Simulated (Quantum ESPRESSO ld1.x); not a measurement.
At2+, configuration [Hg] 6p3. Method: scalar-relativistic Kohn-Sham, LDA (Slater exchange, Perdew-Wang correlation), spin-polarised, spherical densities, point nucleus; open shells are filled with parallel spins first; computed with ld1.x of Quantum ESPRESSO 7.5.

Unscreened Slater integrals over Kohn-Sham orbitals (eV). They are taken over the spin-up orbitals.

\begin{tabular}{lr}
integral & value \\ \hline
F0(6p,6p) & 10.468 \\
F2(6p,6p) & 5.7472 \\
F0(6p,6s) & 11.465 \\
G1(6p,6s) & 7.1669 \\
F0(6p,5d) & 12.789 \\
F2(6p,5d) & 4.1663 \\
G1(6p,5d) & 1.4798 \\
G3(6p,5d) & 1.3128 \\
F0(6p,5p) & 13.126 \\
F2(6p,5p) & 3.3166 \\
G0(6p,5p) & 0.57017 \\
G2(6p,5p) & 0.77622 \\
F0(6s,6s) & 12.979 \\
F0(6s,5d) & 15.305 \\
G2(6s,5d) & 3.0221 \\
F0(6s,5p) & 15.876 \\
G1(6s,5p) & 1.2899 \\
F0(5d,5d) & 21.858 \\
F2(5d,5d) & 11.500 \\
F4(5d,5d) & 7.7355 \\
F0(5d,5p) & 24.086 \\
F2(5d,5p) & 12.338 \\
G1(5d,5p) & 15.181 \\
G3(5d,5p) & 9.4924 \\
F0(5p,5p) & 27.321 \\
F2(5p,5p) & 14.736 \\
\end{tabular}

Derived for the open shells (J is the average intra-shell exchange parameter used in DFT+U). 6p: J = F2/5 = 1.149 eV.

Timing: the calculation behind this took 0.98 s on one thread (processor not recorded).
